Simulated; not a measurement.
Consider the formal exchange of groups at a Te–B bond: `NB(O)[TeH]` + `[CH3][GaH][CH3]` → `[CH3][Ga]([CH3])[TeH]` + `NBO`.

Program: an electronic-structure code. Geometries: PBE0-D4/def2-TZVP. ΔE: electronic, gas phase. CBS: MP2 limit from def2 TZ/QZ plus the TZ coupled-cluster correction, frozen cores. This one scheme is used for every species. Functionals use def2-TZVPP. B3LYP here is the variant with VWN-RPA as its local correlation; programs differ in this. HSE06 is defined as in plane-wave codes. Elements past krypton have def2 core potentials. For Ga, Te outer-core shells are correlated without core-valence functions, which leaves a few kJ/mol of doubt a bond. Scalar relativity is left out up to krypton. One conformer a species, not always the lowest.

| level | ΔE (kJ/mol) | difference from CCSD(T)/CBS |
| --- | --- | --- |
| LDA (SPW92) | -96.1 | 7.1 |
| PBE-D4 | -100.4 | 2.8 |
| revPBE-D4 | -95.5 | 7.7 |
| BLYP-D4 | -102.3 | 0.9 |
| r2SCAN-D4 | -102.1 | 1.1 |
| B97M-V | -89.6 | 13.6 |
| PBE0-D4 | -101.9 | 1.3 |
| B3LYP-D4 | -104.1 | -0.9 |
| r2SCANh-D4 | -102.8 | 0.4 |
| r2SCAN0-D4 | -103.7 | -0.5 |
| HSE06-D4 | -102.5 | 0.7 |
| CAM-B3LYP-D4 | -100.9 | 2.3 |
| ωB97X-V | -97.5 | 5.7 |
| ωB97M-V | -98.7 | 4.5 |
| B2PLYP | -104.7 | -1.5 |
| PBE-QIDH | -103.2 | 0.0 |
| PBE | -100.4 | 2.8 |
| revPBE | -100.6 | 2.6 |
| r2SCAN | -101.9 | 1.3 |
| PBE0 | -101.6 | 1.6 |
| B3LYP | -104.4 | -1.2 |
| r2SCANh | -102.4 | 0.8 |
| r2SCAN0 | -103.3 | -0.1 |
| BHLYP | -105.8 | -2.6 |
| CAM-B3LYP | -100.2 | 3.0 |
| LC-ωPBE | -95.1 | 8.1 |
| RPA@PBE/def2-TZVPP | -98.5 | 4.7 |
| HF/def2-SVP | -104.5 | -1.3 |
| MP2/def2-SVP | -105.0 | -1.8 |
| CCSD/def2-SVP | -103.6 | -0.4 |
| CCSD(T)/def2-SVP | -103.6 | -0.4 |
| HF/def2-TZVPP | -107.6 | -4.4 |
| MP2/def2-TZVPP | -104.6 | -1.4 |
| SCS-MP2/def2-TZVPP | -103.4 | -0.2 |
| CCSD/def2-TZVPP | -101.9 | 1.3 |
| CCSD(T)/def2-TZVPP | -101.8 | 1.4 |
| HF/def2-QZVPP | -106.6 | -3.4 |
| SCS-MP2/def2-QZVPP | -103.7 | -0.5 |
| HF/CBS(def2) | -106.5 | -3.3 |
| MP2/CBS(def2) | -106.1 | -2.9 |
| CCSD(T)/CBS | -103.2 | 0 |

Largest T1 diagnostic among the species: 0.012.

Leaving LDA and LC-ωPBE aside and taking each functional with its dispersion term where it has one, the values, not all of them listed here, spread over 18.8 kJ/mol, from BHLYP-D4 to B97M-V. LDA lies +4.4 kJ/mol from PBE without D4.

CCSD(T)/CBS has its own doubt, a few kJ/mol and more with outer-core shells, so smaller differences from it don't rank the levels.

Wall-clock times of runs on species here (7 to 11 atoms): BLYP-D4/def2-TZVPP single point (4 runs), 1.4 to 2.6 s each on 2 to 4 threads; HSE06-D4/def2-TZVPP single point, 2.6 s on 2 threads; r2SCANh-D4/def2-TZVPP single point (4 runs), 2.7 to 6.5 s each on 2 to 4 threads; CCSD(T)/def2-SVP single point (4 runs), 1.8 to 14 s each on 2 to 4 threads; wB97M-V/def2-TZVPP single point (4 runs), 5 to 17 s each on 2 to 4 threads; PBE0-D4/def2-TZVP vibrational analysis (4 runs), 62 s to 2.9 min each on 2 to 4 threads. The processor was AMD EPYC 7R43 (where recorded). Some hosts were shared with other jobs. The program was a development build.
